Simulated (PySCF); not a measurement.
CH6BClOSi, SMILES O([SiH3])B(C)Cl.

Geometry optimised at r2SCAN-D4/def2-SVP. This is a generated structure with no PubChem entry under its InChIKey; it may be hypothetical. The values are those of a single conformer.

Two levels are set side by side: TDA-PBE/def2-SVPD (PySCF) and TDA-M06-2X/def2-SVPD (PySCF). Vertical, same geometry. The lowest singlet is HOMO→LUMO 99 % with PBE and HOMO→LUMO+2 84 % with the other functional; states are paired by order. Differences are taken from unrounded values.

| quantity | TDA-M06-2X | TDA-PBE | TDA-PBE minus TDA-M06-2X |
|---|---|---|---|
| lowest singlet excitation (eV) | 7.08 | 6.21 | -0.87 |
| lowest triplet excitation (TDA) (eV) | 6.78 | 5.99 | -0.79 |
| first bright state (f over 0.05) (eV) | 8.15 | 7.07 | -1.07 |
| its oscillator strength | 0.24 | 0.15 | -0.09 |

Functionals without exact exchange tend to place singlet excitations lower, as here. Differences between two approximate levels are no errors against the true value.

Rough cost on one machine, each run with all the roots and properties that it gave: TDA-M06-2X against TDA-PBE about 10 times.
